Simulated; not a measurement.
Nudged elastic band run: BClFH₄N

input.yaml

```yaml
crystal:
  periodic: [false, false, false]
  atoms:
    - { symbol: B, position_ang: [0.011144, -0.193529, 0.244712] }
    - { symbol: Cl, position_ang: [0.210284, 0.775348, 1.811995] }
    - { symbol: H, position_ang: [0.947773, -0.057027, -0.522475] }
    - { symbol: F, position_ang: [-1.237275, -0.074702, -0.311993] }
    - { symbol: "N", position_ang: [0.067344, -1.746574, 0.773574] }
    - { symbol: H, position_ang: [-0.070777, -2.404802, 0.003753] }
    - { symbol: H, position_ang: [0.963118, -1.940013, 1.2233] }
    - { symbol: H, position_ang: [-0.672311, -1.887505, 1.466633] }
basis:
  gaussian: { orbitals: def2-SVP }
hamiltonian:
  xc: pbe0
  dispersion: d4
neb:
  order_check: false
  images: 7
  f_tol: 0.05
  max_iterations: 60
  final_atoms:
    - { symbol: B, position_ang: [0.06928419, -0.61441974, -0.45419356] }
    - { symbol: Cl, position_ang: [-0.2936949, 0.13531722, 3.11435873] }
    - { symbol: H, position_ang: [1.01584864, 0.09781894, -0.67921458] }
    - { symbol: F, position_ang: [-1.11051975, -0.34153932, -1.00229237] }
    - { symbol: "N", position_ang: [0.17798197, -1.72397001, 0.40352195] }
    - { symbol: H, position_ang: [-0.57541817, -2.39520499, 0.50872789] }
    - { symbol: H, position_ang: [1.0773958, -2.05622738, 0.72794648] }
    - { symbol: H, position_ang: [-0.14157777, -0.63057873, 2.07064447] }
  initial_path:
    images:
      - { positions_ang: [[0.011144, -0.193529, 0.244712], [0.210284, 0.775348, 1.811995], [0.947773, -0.057027, -0.522475], [-1.237275, -0.074702, -0.311993], [0.067344, -1.746574, 0.773574], [-0.070777, -2.404802, 0.003753], [0.963118, -1.940013, 1.2233], [-0.672311, -1.887505, 1.466633]] }
      - { positions_ang: [[-0.00758105, -0.14961581, 0.17813889], [0.15634267, 0.59115014, 1.90572881], [0.94816349, -0.03797633, -0.55302135], [-1.23354432, -0.0791974, -0.39638042], [0.08023167, -1.74746408, 0.7305697], [-0.14647304, -2.44027843, 0.02910185], [0.90136892, -1.94154733, 1.28127232], [-0.47920835, -1.72387475, 1.51408919]] }
      - { positions_ang: [[-0.02630611, -0.10570263, 0.11156579], [0.10240135, 0.40695228, 1.99946262], [0.94855399, -0.01892565, -0.5835677], [-1.22981365, -0.08369281, -0.48076784], [0.09311935, -1.74835416, 0.68756541], [-0.22216908, -2.47575485, 0.0544507], [0.83961984, -1.94308167, 1.33924463], [-0.28610569, -1.56024451, 1.56154539]] }
      - { positions_ang: [[-0.04503116, -0.06178944, 0.04499268], [0.04846002, 0.22275442, 2.09319643], [0.94894448, 0.00012502, -0.61411404], [-1.22608297, -0.08818821, -0.56515526], [0.10600702, -1.74924424, 0.64456111], [-0.29786512, -2.51123128, 0.07979954], [0.77787077, -1.944616, 1.39721695], [-0.09300304, -1.39661426, 1.60900158]] }
      - { positions_ang: [[-0.06375621, -0.01787626, -0.02158043], [-0.0054813, 0.03855656, 2.18693024], [0.94933498, 0.0191757, -0.64466039], [-1.2223523, -0.09268362, -0.64954268], [0.11889469, -1.75013432, 0.60155681], [-0.37356116, -2.54670771, 0.10514839], [0.71612169, -1.94615034, 1.45518927], [0.10009962, -1.23298401, 1.65645778]] }
      - { positions_ang: [[-0.03049611, -0.16701213, -0.12973371], [-0.0775347, 0.06274673, 2.41878736], [0.96596339, 0.03883651, -0.65329894], [-1.19439416, -0.15489754, -0.7377301], [0.13366651, -1.74359324, 0.5520481], [-0.42402541, -2.50883203, 0.20604327], [0.80644022, -1.9736696, 1.27337857], [0.03968027, -1.08238269, 1.76000445]] }
      - { positions_ang: [[0.00276399, -0.316148, -0.23788699], [-0.1495881, 0.08693689, 2.65064449], [0.98259181, 0.05849732, -0.66193749], [-1.16643603, -0.21711147, -0.82591752], [0.14843833, -1.73705216, 0.50253938], [-0.47448966, -2.47095635, 0.30693814], [0.89675874, -2.00118886, 1.09156787], [-0.02073908, -0.93178137, 1.86355112]] }
      - { positions_ang: [[0.03602409, -0.46528387, -0.34604028], [-0.2216415, 0.11112706, 2.88250161], [0.99922022, 0.07815813, -0.67057603], [-1.13847789, -0.27932539, -0.91410495], [0.16321015, -1.73051109, 0.45303066], [-0.52495392, -2.43308067, 0.40783302], [0.98707727, -2.02870812, 0.90975717], [-0.08115842, -0.78118005, 1.96709779]] }
      - { positions_ang: [[0.06928419, -0.61441974, -0.45419356], [-0.2936949, 0.13531722, 3.11435873], [1.01584864, 0.09781894, -0.67921458], [-1.11051975, -0.34153932, -1.00229237], [0.17798197, -1.72397001, 0.40352195], [-0.57541817, -2.39520499, 0.50872789], [1.0773958, -2.05622738, 0.72794648], [-0.14157777, -0.63057873, 2.07064447]] }
```

Launched with:

```bash
$ dft run input.yaml --threads 1 --pin off --max-ram 2048MiB --backend cpu --events-out ev --progress --plain --runs-dir out
```

Output, in part (warnings, iteration lines, the closing report on the highest movable image, with atoms numbered from 0):

```
NEB end point (image 0): max|allowed force component| = 1.006e-2 eV/Å (the criterion of neb.relax_end_points is 1.000e-2)
NEB end point (image 8): max|allowed force component| = 2.064e-2 eV/Å (the criterion of neb.relax_end_points is 1.000e-2)
NEB iter   1: max|band force component| = 5.746e0 eV/Å  barrier→ = 5.3110 eV  barrier← = 4.6648 eV  Δτ_max = 0.1987 Å  (225 SCF iters)
NEB iter   2: max|band force component| = 2.794e0 eV/Å  barrier→ = 2.6458 eV  barrier← = 1.9997 eV  Δτ_max = 0.2000 Å  (227 SCF iters)
NEB iter   3: max|band force component| = 3.874e0 eV/Å  barrier→ = 1.5962 eV  barrier← = 0.9500 eV  Δτ_max = 0.1002 Å  (206 SCF iters)
NEB iter   4: max|band force component| = 1.449e0 eV/Å  barrier→ = 1.3192 eV  barrier← = 0.6731 eV  Δτ_max = 0.1961 Å  (197 SCF iters)
NEB iter   5: max|band force component| = 1.338e0 eV/Å  barrier→ = 1.1834 eV  barrier← = 0.5372 eV  Δτ_max = 0.1433 Å  (194 SCF iters)
NEB iter   6: max|band force component| = 5.475e-1 eV/Å  barrier→ = 1.0938 eV  barrier← = 0.4476 eV  Δτ_max = 0.1951 Å  (200 SCF iters)
NEB iter   7: max|band force component| = 5.151e-1 eV/Å  barrier→ = 1.1423 eV  barrier← = 0.4962 eV  Δτ_max = 0.0603 Å  (200 SCF iters)
NEB iter   8: max|band force component| = 6.000e-1 eV/Å  barrier→ = 1.1567 eV  barrier← = 0.5105 eV  CI = image 5  Δτ_max = 0.1390 Å  (200 SCF iters)
NEB iter   9: max|band force component| = 5.499e-1 eV/Å  barrier→ = 1.1956 eV  barrier← = 0.5494 eV  CI = image 5  Δτ_max = 0.0476 Å  (196 SCF iters)
NEB iter  10: max|band force component| = 1.621e-1 eV/Å  barrier→ = 1.1833 eV  barrier← = 0.5371 eV  CI = image 5  Δτ_max = 0.0135 Å  (192 SCF iters)
NEB iter  11: max|band force component| = 8.261e-2 eV/Å  barrier→ = 1.1814 eV  barrier← = 0.5352 eV  CI = image 5  Δτ_max = 0.0108 Å  (164 SCF iters)
NEB iter  12: max|band force component| = 6.202e-2 eV/Å  barrier→ = 1.1812 eV  barrier← = 0.5351 eV  CI = image 5  Δτ_max = 0.0046 Å  (161 SCF iters)
NEB iter  13: max|band force component| = 2.712e-2 eV/Å  barrier→ = 1.1811 eV  barrier← = 0.5349 eV  CI = image 5  Δτ_max = 0.0000 Å  (326 SCF iters)
Total energy: -17456.35172343 eV, -641.5090934958 hartree
Atom 0 at     0.043309    -0.437547    -0.054152 Å, force    -0.014142     0.022473    -0.004110 eV/Å
Atom 1 at    -0.306232     0.371133     2.262955 Å, force     0.000236     0.005588     0.016421 eV/Å
Atom 2 at     1.033764     0.177665    -0.341763 Å, force     0.004921    -0.007074     0.001447 eV/Å
Atom 3 at    -1.116374    -0.203680    -0.646895 Å, force     0.005699    -0.013154    -0.005874 eV/Å
Atom 4 at     0.153848    -1.760532     0.646813 Å, force     0.016169    -0.010761    -0.018630 eV/Å
Atom 5 at    -0.596676    -2.422758     0.457279 Å, force    -0.010360     0.004532     0.010938 eV/Å
Atom 6 at     1.065089    -2.211785     0.633047 Å, force     0.002461     0.000003     0.000991 eV/Å
Atom 7 at    -0.057428    -1.041298     1.732216 Å, force    -0.004984    -0.001607    -0.001184 eV/Å
Dipole moment:     0.309196    -0.946109    -0.332474 e Å
```

The run converged. A vibrational analysis at the climbing image gives one clearly imaginary mode, 944i cm⁻¹: a first-order saddle point. The orbitals stay closed-shell, which can raise the energy where a bond breaks towards radicals; this wasn't checked here.

Final band (atoms are numbered from 1 in the order of the input):

```json
{"image": "0", "path coordinate (Å)": "0.00", "energy (kJ/mol)": "0.0", "B1–Cl2 (Å)": "1.85", "N5–H8 (Å)": "1.02", "Cl2–H8 (Å)": "2.83"}
{"image": "1", "path coordinate (Å)": "0.48", "energy (kJ/mol)": "1.2", "B1–Cl2 (Å)": "1.85", "N5–H8 (Å)": "1.02", "Cl2–H8 (Å)": "2.68"}
{"image": "2", "path coordinate (Å)": "0.96", "energy (kJ/mol)": "3.8", "B1–Cl2 (Å)": "1.86", "N5–H8 (Å)": "1.02", "Cl2–H8 (Å)": "2.58"}
{"image": "3", "path coordinate (Å)": "1.43", "energy (kJ/mol)": "7.1", "B1–Cl2 (Å)": "1.87", "N5–H8 (Å)": "1.02", "Cl2–H8 (Å)": "2.39"}
{"image": "4", "path coordinate (Å)": "1.91", "energy (kJ/mol)": "51.6", "B1–Cl2 (Å)": "2.08", "N5–H8 (Å)": "1.07", "Cl2–H8 (Å)": "1.89"}
{"image": "5", "path coordinate (Å)": "2.39", "energy (kJ/mol)": "114.0", "B1–Cl2 (Å)": "2.48", "N5–H8 (Å)": "1.32", "Cl2–H8 (Å)": "1.53"}
{"image": "6", "path coordinate (Å)": "2.87", "energy (kJ/mol)": "76.9", "B1–Cl2 (Å)": "2.89", "N5–H8 (Å)": "1.78", "Cl2–H8 (Å)": "1.33"}
{"image": "7", "path coordinate (Å)": "3.34", "energy (kJ/mol)": "63.7", "B1–Cl2 (Å)": "3.35", "N5–H8 (Å)": "2.02", "Cl2–H8 (Å)": "1.30"}
{"image": "8", "path coordinate (Å)": "3.82", "energy (kJ/mol)": "62.3", "B1–Cl2 (Å)": "3.66", "N5–H8 (Å)": "2.02", "Cl2–H8 (Å)": "1.30"}
```

Time of the run: 3.6 min on 1 thread of Arm Neoverse V2 (shared host), peak memory 0.16 GiB.
